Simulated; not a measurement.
Reactions of `CC(=N)[SeH]`.

Computed with an electronic-structure code on PBE0-D4/def2-TZVP structures; ΔE is electronic, products minus reactants. CCSD(T)/CBS adds triple-zeta CCSD(T) − MP2 to the extrapolated MP2 energy (def2 sets, frozen cores). This one scheme is used for every species. Elements past krypton have def2 core potentials. For Ga, Ge, Se, Sn outer-core shells are correlated without core-valence functions, which leaves a few kJ/mol of doubt a bond. Scalar relativity is left out up to krypton. Each species was taken in one conformer, which may not be the lowest.

(1) Order these by ΔE at CCSD(T)/CBS, lowest first. (Estimate.)
A. `CC(=N)[SeH]` + `[F][SnH2][SH]` → `[CH3][SnH]([F])[SH]` + `N=C[SeH]`
B. `CC(=N)[SeH]` + `[F][GeH]([F])[Cl]` → `[F][Ge]([F])([Cl])[SeH]` + `CC=N`
C. `CC(=N)[SeH]` + `[F][GaH2]` → `[F][GaH][SeH]` + `CC=N`
D. `CC(=N)[SeH]` + `O[Si]([SiH3])(Cl)Cl` → `CO[Si]([SiH3])(Cl)Cl` + `N=C[SeH]`
E. `CC(=N)[SeH]` + `OBS` → `CC(=N)SBO` + H₂Se
F. `CC(=N)[SeH]` + `BBCl` → `ClBB[SeH]` + `CC=N`
G. `CC(=N)[SeH]` + `[SiH3]Cl` → `N=C([SeH])[SiH2]Cl` + CH₄
H. `CC(=N)[SeH]` + `[SeH][SiH]([SeH])[SeH]` → `[SeH][Si]([SeH])([SeH])[SeH]` + `CC=N`

Largest T1 diagnostic: 0.014, for `[F][GaH2]`.

Answers

(1) C (-1.35 eV), F (-1.21 eV), H (-0.89 eV), B (-0.77 eV), G (-0.25 eV), A (-0.14 eV), E (+0.05 eV), D (+0.83 eV).

Wall-clock times of runs on species here: PBE0-D4/def2-TZVP vibrational analysis (17 runs), 1.7 s to 2.5 min each. They ran on 2 to 4 threads of various AMD EPYC, Arm Neoverse and Intel Xeon processors (where recorded), plus one NVIDIA H100 GPU for one of the runs. Some shared hosts and GPUs; development build.
